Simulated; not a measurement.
Molecular dynamics of Cl4HSn

Input:

```yaml
crystal:
  periodic: [false, false, false]
  atoms:
    - { symbol: Sn, position_ang: [-0.004801, 0.0, 0.030642] }
    - { symbol: Cl, position_ang: [0.00635, 1.0e-06, 2.426816] }
    - { symbol: Cl, position_ang: [2.197883, 3.0e-06, -0.769761] }
    - { symbol: Cl, position_ang: [-1.111004, 1.910406, -0.756145] }
    - { symbol: Cl, position_ang: [-1.111002, -1.910408, -0.756146] }
    - { symbol: H, position_ang: [0.024973, -2.0e-06, 4.407092] }
magnetization:
  spin_polarized: true
  initial_magnetization: 1
basis:
  gaussian: { orbitals: def2-SVP }
hamiltonian:
  xc: b3lyp
  dispersion: d4
md:
  timestep: 0.5
  n_steps: 200
  ensemble: nve
  temperature: 300.0
  initial_velocities: maxwell_boltzmann
  seed: 10607
```

Command:

```bash
$ dft run input.yaml --threads 4 --pin off --max-ram 5120MiB --backend cpu --events-out ev --progress --plain --runs-dir out
```

It starts at the highest image of a converged band. Of that band: Neighbouring images differ by up to 1.3 eV, so the band resolves the path poorly. A vibrational analysis at the climbing image gives one clearly imaginary mode, 593i cm⁻¹: a first-order saddle point.

Output, in part (one step line in 3, the closing report, with atoms numbered from 0):

```
md step     0: t =     0.00 fs  T =   300.0 K  F+E_penalty+E_count = -55928.25319719 eV  E_kin = 0.155112 eV  conserved = -55928.09808519 eV  (31 SCF iters)
md step     3: t =     1.50 fs  T =   302.0 K  F+E_penalty+E_count = -55928.25421832 eV  E_kin = 0.156125 eV  conserved = -55928.09809312 eV  (27 SCF iters)
md step     6: t =     3.00 fs  T =   306.8 K  F+E_penalty+E_count = -55928.25675072 eV  E_kin = 0.158652 eV  conserved = -55928.09809914 eV  (28 SCF iters)
md step     9: t =     4.50 fs  T =   313.5 K  F+E_penalty+E_count = -55928.26021093 eV  E_kin = 0.162107 eV  conserved = -55928.09810412 eV  (28 SCF iters)
md step    12: t =     6.00 fs  T =   321.1 K  F+E_penalty+E_count = -55928.26412739 eV  E_kin = 0.166019 eV  conserved = -55928.09810846 eV  (27 SCF iters)
md step    15: t =     7.50 fs  T =   328.7 K  F+E_penalty+E_count = -55928.26808524 eV  E_kin = 0.169973 eV  conserved = -55928.09811207 eV  (27 SCF iters)
md step    18: t =     9.00 fs  T =   335.8 K  F+E_penalty+E_count = -55928.27172522 eV  E_kin = 0.173610 eV  conserved = -55928.09811496 eV  (27 SCF iters)
md step    21: t =    10.50 fs  T =   341.6 K  F+E_penalty+E_count = -55928.27475181 eV  E_kin = 0.176634 eV  conserved = -55928.09811732 eV  (28 SCF iters)
md step    24: t =    12.00 fs  T =   345.9 K  F+E_penalty+E_count = -55928.27694201 eV  E_kin = 0.178823 eV  conserved = -55928.09811864 eV  (27 SCF iters)
md step    27: t =    13.50 fs  T =   348.2 K  F+E_penalty+E_count = -55928.27816291 eV  E_kin = 0.180044 eV  conserved = -55928.09811917 eV  (27 SCF iters)
md step    30: t =    15.00 fs  T =   348.6 K  F+E_penalty+E_count = -55928.27837412 eV  E_kin = 0.180255 eV  conserved = -55928.09811894 eV  (27 SCF iters)
md step    33: t =    16.50 fs  T =   347.2 K  F+E_penalty+E_count = -55928.27761859 eV  E_kin = 0.179501 eV  conserved = -55928.09811801 eV  (26 SCF iters)
md step    36: t =    18.00 fs  T =   344.1 K  F+E_penalty+E_count = -55928.27601775 eV  E_kin = 0.177901 eV  conserved = -55928.09811642 eV  (26 SCF iters)
md step    39: t =    19.50 fs  T =   339.7 K  F+E_penalty+E_count = -55928.27376723 eV  E_kin = 0.175653 eV  conserved = -55928.09811442 eV  (26 SCF iters)
md step    42: t =    21.00 fs  T =   334.6 K  F+E_penalty+E_count = -55928.27110123 eV  E_kin = 0.172989 eV  conserved = -55928.09811237 eV  (25 SCF iters)
md step    45: t =    22.50 fs  T =   329.1 K  F+E_penalty+E_count = -55928.26826471 eV  E_kin = 0.170154 eV  conserved = -55928.09811033 eV  (30 SCF iters)
md step    48: t =    24.00 fs  T =   323.8 K  F+E_penalty+E_count = -55928.26550500 eV  E_kin = 0.167396 eV  conserved = -55928.09810857 eV  (25 SCF iters)
md step    51: t =    25.50 fs  T =   319.0 K  F+E_penalty+E_count = -55928.26304027 eV  E_kin = 0.164933 eV  conserved = -55928.09810715 eV  (25 SCF iters)
md step    54: t =    27.00 fs  T =   315.1 K  F+E_penalty+E_count = -55928.26104387 eV  E_kin = 0.162938 eV  conserved = -55928.09810594 eV  (25 SCF iters)
md step    57: t =    28.50 fs  T =   312.4 K  F+E_penalty+E_count = -55928.25965409 eV  E_kin = 0.161549 eV  conserved = -55928.09810517 eV  (25 SCF iters)
md step    60: t =    30.00 fs  T =   311.1 K  F+E_penalty+E_count = -55928.25895687 eV  E_kin = 0.160852 eV  conserved = -55928.09810499 eV  (25 SCF iters)
md step    63: t =    31.50 fs  T =   311.1 K  F+E_penalty+E_count = -55928.25896951 eV  E_kin = 0.160864 eV  conserved = -55928.09810516 eV  (25 SCF iters)
md step    66: t =    33.00 fs  T =   312.5 K  F+E_penalty+E_count = -55928.25965598 eV  E_kin = 0.161550 eV  conserved = -55928.09810572 eV  (22 SCF iters)
md step    69: t =    34.50 fs  T =   314.9 K  F+E_penalty+E_count = -55928.26094481 eV  E_kin = 0.162838 eV  conserved = -55928.09810658 eV  (26 SCF iters)
md step    72: t =    36.00 fs  T =   318.4 K  F+E_penalty+E_count = -55928.26271627 eV  E_kin = 0.164608 eV  conserved = -55928.09810782 eV  (25 SCF iters)
md step    75: t =    37.50 fs  T =   322.4 K  F+E_penalty+E_count = -55928.26479361 eV  E_kin = 0.166684 eV  conserved = -55928.09810939 eV  (25 SCF iters)
md step    78: t =    39.00 fs  T =   326.6 K  F+E_penalty+E_count = -55928.26695909 eV  E_kin = 0.168848 eV  conserved = -55928.09811099 eV  (25 SCF iters)
md step    81: t =    40.50 fs  T =   330.5 K  F+E_penalty+E_count = -55928.26898624 eV  E_kin = 0.170874 eV  conserved = -55928.09811247 eV  (25 SCF iters)
md step    84: t =    42.00 fs  T =   333.7 K  F+E_penalty+E_count = -55928.27065244 eV  E_kin = 0.172538 eV  conserved = -55928.09811400 eV  (25 SCF iters)
md step    87: t =    43.50 fs  T =   335.8 K  F+E_penalty+E_count = -55928.27174124 eV  E_kin = 0.173626 eV  conserved = -55928.09811553 eV  (25 SCF iters)
md step    90: t =    45.00 fs  T =   336.4 K  F+E_penalty+E_count = -55928.27204993 eV  E_kin = 0.173933 eV  conserved = -55928.09811671 eV  (25 SCF iters)
md step    93: t =    46.50 fs  T =   335.2 K  F+E_penalty+E_count = -55928.27140737 eV  E_kin = 0.173290 eV  conserved = -55928.09811761 eV  (25 SCF iters)
md step    96: t =    48.00 fs  T =   331.8 K  F+E_penalty+E_count = -55928.26969418 eV  E_kin = 0.171576 eV  conserved = -55928.09811797 eV  (25 SCF iters)
md step    99: t =    49.50 fs  T =   326.4 K  F+E_penalty+E_count = -55928.26686095 eV  E_kin = 0.168743 eV  conserved = -55928.09811780 eV  (25 SCF iters)
md step   102: t =    51.00 fs  T =   318.8 K  F+E_penalty+E_count = -55928.26292982 eV  E_kin = 0.164813 eV  conserved = -55928.09811719 eV  (25 SCF iters)
md step   105: t =    52.50 fs  T =   309.2 K  F+E_penalty+E_count = -55928.25799005 eV  E_kin = 0.159874 eV  conserved = -55928.09811613 eV  (24 SCF iters)
md step   108: t =    54.00 fs  T =   298.0 K  F+E_penalty+E_count = -55928.25219689 eV  E_kin = 0.154082 eV  conserved = -55928.09811467 eV  (24 SCF iters)
md step   111: t =    55.50 fs  T =   285.6 K  F+E_penalty+E_count = -55928.24576577 eV  E_kin = 0.147653 eV  conserved = -55928.09811291 eV  (22 SCF iters)
md step   114: t =    57.00 fs  T =   272.4 K  F+E_penalty+E_count = -55928.23895537 eV  E_kin = 0.140844 eV  conserved = -55928.09811092 eV  (25 SCF iters)
md step   117: t =    58.50 fs  T =   259.1 K  F+E_penalty+E_count = -55928.23205795 eV  E_kin = 0.133949 eV  conserved = -55928.09810874 eV  (23 SCF iters)
md step   120: t =    60.00 fs  T =   246.2 K  F+E_penalty+E_count = -55928.22538544 eV  E_kin = 0.127279 eV  conserved = -55928.09810670 eV  (22 SCF iters)
md step   123: t =    61.50 fs  T =   234.3 K  F+E_penalty+E_count = -55928.21924575 eV  E_kin = 0.121141 eV  conserved = -55928.09810480 eV  (22 SCF iters)
md step   126: t =    63.00 fs  T =   224.0 K  F+E_penalty+E_count = -55928.21392188 eV  E_kin = 0.115819 eV  conserved = -55928.09810317 eV  (22 SCF iters)
md step   129: t =    64.50 fs  T =   215.8 K  F+E_penalty+E_count = -55928.20965531 eV  E_kin = 0.111553 eV  conserved = -55928.09810193 eV  (22 SCF iters)
md step   132: t =    66.00 fs  T =   209.9 K  F+E_penalty+E_count = -55928.20662969 eV  E_kin = 0.108529 eV  conserved = -55928.09810116 eV  (22 SCF iters)
md step   135: t =    67.50 fs  T =   206.7 K  F+E_penalty+E_count = -55928.20495997 eV  E_kin = 0.106859 eV  conserved = -55928.09810093 eV  (22 SCF iters)
md step   138: t =    69.00 fs  T =   206.1 K  F+E_penalty+E_count = -55928.20468308 eV  E_kin = 0.106582 eV  conserved = -55928.09810122 eV  (22 SCF iters)
md step   141: t =    70.50 fs  T =   208.2 K  F+E_penalty+E_count = -55928.20576217 eV  E_kin = 0.107660 eV  conserved = -55928.09810195 eV  (22 SCF iters)
md step   144: t =    72.00 fs  T =   212.7 K  F+E_penalty+E_count = -55928.20809470 eV  E_kin = 0.109992 eV  conserved = -55928.09810310 eV  (22 SCF iters)
md step   147: t =    73.50 fs  T =   219.4 K  F+E_penalty+E_count = -55928.21151914 eV  E_kin = 0.113415 eV  conserved = -55928.09810457 eV  (22 SCF iters)
md step   150: t =    75.00 fs  T =   227.7 K  F+E_penalty+E_count = -55928.21582737 eV  E_kin = 0.117721 eV  conserved = -55928.09810628 eV  (23 SCF iters)
md step   153: t =    76.50 fs  T =   237.3 K  F+E_penalty+E_count = -55928.22077883 eV  E_kin = 0.122671 eV  conserved = -55928.09810820 eV  (22 SCF iters)
md step   156: t =    78.00 fs  T =   247.6 K  F+E_penalty+E_count = -55928.22611556 eV  E_kin = 0.128006 eV  conserved = -55928.09811005 eV  (22 SCF iters)
md step   159: t =    79.50 fs  T =   258.1 K  F+E_penalty+E_count = -55928.23157780 eV  E_kin = 0.133466 eV  conserved = -55928.09811184 eV  (22 SCF iters)
md step   162: t =    81.00 fs  T =   268.5 K  F+E_penalty+E_count = -55928.23691544 eV  E_kin = 0.138802 eV  conserved = -55928.09811353 eV  (23 SCF iters)
md step   165: t =    82.50 fs  T =   278.1 K  F+E_penalty+E_count = -55928.24189980 eV  E_kin = 0.143785 eV  conserved = -55928.09811497 eV  (22 SCF iters)
md step   168: t =    84.00 fs  T =   286.7 K  F+E_penalty+E_count = -55928.24633673 eV  E_kin = 0.148221 eV  conserved = -55928.09811614 eV  (22 SCF iters)
md step   171: t =    85.50 fs  T =   293.9 K  F+E_penalty+E_count = -55928.25007024 eV  E_kin = 0.151953 eV  conserved = -55928.09811708 eV  (29 SCF iters)
md step   174: t =    87.00 fs  T =   299.5 K  F+E_penalty+E_count = -55928.25298439 eV  E_kin = 0.154867 eV  conserved = -55928.09811753 eV  (25 SCF iters)
md step   177: t =    88.50 fs  T =   303.4 K  F+E_penalty+E_count = -55928.25500514 eV  E_kin = 0.156887 eV  conserved = -55928.09811769 eV  (25 SCF iters)
md step   180: t =    90.00 fs  T =   305.6 K  F+E_penalty+E_count = -55928.25609959 eV  E_kin = 0.157982 eV  conserved = -55928.09811759 eV  (25 SCF iters)
md step   183: t =    91.50 fs  T =   305.9 K  F+E_penalty+E_count = -55928.25627350 eV  E_kin = 0.158156 eV  conserved = -55928.09811731 eV  (25 SCF iters)
md step   186: t =    93.00 fs  T =   304.5 K  F+E_penalty+E_count = -55928.25556831 eV  E_kin = 0.157452 eV  conserved = -55928.09811676 eV  (25 SCF iters)
md step   189: t =    94.50 fs  T =   301.6 K  F+E_penalty+E_count = -55928.25405710 eV  E_kin = 0.155941 eV  conserved = -55928.09811602 eV  (25 SCF iters)
md step   192: t =    96.00 fs  T =   297.3 K  F+E_penalty+E_count = -55928.25184178 eV  E_kin = 0.153727 eV  conserved = -55928.09811512 eV  (25 SCF iters)
md step   195: t =    97.50 fs  T =   291.9 K  F+E_penalty+E_count = -55928.24904863 eV  E_kin = 0.150935 eV  conserved = -55928.09811409 eV  (29 SCF iters)
md step   198: t =    99.00 fs  T =   285.7 K  F+E_penalty+E_count = -55928.24582387 eV  E_kin = 0.147711 eV  conserved = -55928.09811311 eV  (23 SCF iters)
md step   200: t =   100.00 fs  T =   281.2 K  F+E_penalty+E_count = -55928.24351369 eV  E_kin = 0.145401 eV  conserved = -55928.09811242 eV  (30 SCF iters)
Total energy: -55928.24389499 eV, -2055.3250536154 hartree
Atom 0 at    -0.029052     0.015646    -0.017053 Å, force     0.225309    -0.664499    -0.099189 eV/Å
Atom 1 at     0.058925     0.036294     2.310232 Å, force    -0.102622     0.007523     0.141977 eV/Å
Atom 2 at     2.241616     0.007945    -0.675191 Å, force    -0.426231    -0.012542    -0.064070 eV/Å
Atom 3 at    -1.104450     1.947967    -0.751446 Å, force    -0.041661    -0.036849    -0.097215 eV/Å
Atom 4 at    -1.139876    -1.992822    -0.691464 Å, force     0.345223     0.706252     0.118933 eV/Å
Atom 5 at     0.278941    -1.820901     8.358190 Å, force    -0.000018     0.000114    -0.000435 eV/Å
Dipole moment:    -0.054846     0.047155    -0.061957 e Å
```

All steps were run. The conserved energy stayed within 0.0057 meV per atom of its start (net change -0.0045 meV per atom), so the integration is sound. A run of 0.1 ps of so small a system gives no equilibrium averages.

Between its relaxed ends the band would form Cl2–H6 and break Sn1–Cl2. These pairs go: Cl2–H6 1.98 → 6.33 Å, Sn1–Cl2 2.40 → 2.33 Å. In the last frame they stand as before the step (other bonds may differ from the relaxed reactants and products). It ends as Cl4Sn + H. Pairs count as bonded within 1.25 times the sum of covalent radii (0.12 Å more for H–H).

Last frame:

```xyz
6
Properties=species:S:1:pos:R:3
Sn -0.029 0.016 -0.017
Cl 0.059 0.036 2.310
Cl 2.242 0.008 -0.675
Cl -1.104 1.948 -0.751
Cl -1.140 -1.993 -0.692
H 0.279 -1.821 8.358
```

The run took 8.6 min on 4 threads of Arm Neoverse V2, on a shared host, peak memory 0.4 GiB.
